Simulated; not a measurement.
All-electron atom: the silver ion Ag3+ in [Kr] 4d8 (the NIST ground configuration).

Method: scalar-relativistic Kohn-Sham, OLYP, spin-polarised, spherical densities, finite nucleus; open shells are filled with parallel spins first (spin-orbit coupling, left out, can overturn this in heavy ions); Fermi nuclear charge, rms radius 4.5454 fm; computed with a radial shooting solver on a logarithmic mesh with Libxc functionals.

Energy parts (Ry):
| part | energy |
|---|---|
| total | -10631.34768 |
| kinetic | 11044.72556 |
| electron-nucleus | -25572.11731 |
| Hartree | 4196.33715 |
| exchange-correlation | -300.29309 |

Orbitals (lengths in bohr, moments of r in powers of bohr; r(max) is where P^2 peaks):
\begin{tabular}{lrrrrrr}
orbital & occ. & eigenvalue (Ry) & <r^2> & <r^4> & <1/r> & r(max) \\ \hline
1s up & 1 & -1864.382 & 0.001309 & 4.454e-06 & 49.42 & 0.02016 \\
1s down & 1 & -1864.381 & 0.001309 & 4.454e-06 & 49.42 & 0.02016 \\
2s up & 1 & -277.2630 & 0.02146 & 0.0007912 & 11.23 & 0.1140 \\
2s down & 1 & -277.2306 & 0.02146 & 0.0007911 & 11.23 & 0.1140 \\
2p up & 3 & -249.0458 & 0.01691 & 0.0005673 & 10.85 & 0.09115 \\
2p down & 3 & -249.0213 & 0.01690 & 0.0005672 & 10.85 & 0.09114 \\
3s up & 1 & -53.24289 & 0.1552 & 0.03691 & 3.947 & 0.3326 \\
3s down & 1 & -53.22621 & 0.1551 & 0.03686 & 3.947 & 0.3326 \\
3p up & 3 & -43.97421 & 0.1567 & 0.03948 & 3.761 & 0.3257 \\
3p down & 3 & -43.95465 & 0.1566 & 0.03940 & 3.761 & 0.3258 \\
3d up & 5 & -29.37805 & 0.1420 & 0.03776 & 3.536 & 0.2734 \\
3d down & 5 & -29.34756 & 0.1419 & 0.03765 & 3.536 & 0.2735 \\
4s up & 1 & -9.90352 & 0.9279 & 1.284 & 1.521 & 0.8208 \\
4s down & 1 & -9.77753 & 0.9265 & 1.281 & 1.523 & 0.8202 \\
4p up & 3 & -7.19538 & 1.109 & 1.905 & 1.375 & 0.8734 \\
4p down & 3 & -7.06665 & 1.108 & 1.908 & 1.376 & 0.8726 \\
4d up & 5 & -3.28313 & 1.811 & 5.879 & 1.070 & 1.010 \\
4d down & 3 & -3.15737 & 1.845 & 6.202 & 1.066 & 1.009 \\
\end{tabular}

The highest occupied level is 4d down at -42.958 eV. The spin density at the nucleus is -1.5610 e/bohr^3 (1s -0.0630, 2s -0.9594, 3s 0.1556, 4s -0.6941). The electron density at the nucleus is 1.493e+05 e/bohr^3 (large components only). Spin moment in Bohr magnetons: 2. The density falls to 0.001 e/bohr^3 at r = 3.08 bohr. For comparison, the ionisation energy in NIST's Atomic Spectra Database is 49 eV (theoretical). In exact Kohn-Sham theory the highest level is minus the ionisation energy, but local and semilocal functionals leave it too shallow, through self-interaction and a potential that decays too fast; potentials with the right tail come closer. Summed over all electrons, <r^2> = 25.91 bohr^2, which gives a Langevin (diamagnetic) susceptibility term of -20.5 x 10^-6 cm^3/mol.

Time and hardware: the run behind this took 0.24 s of wall time on one thread of Arm Neoverse N1. The host was shared, so the time is rough.
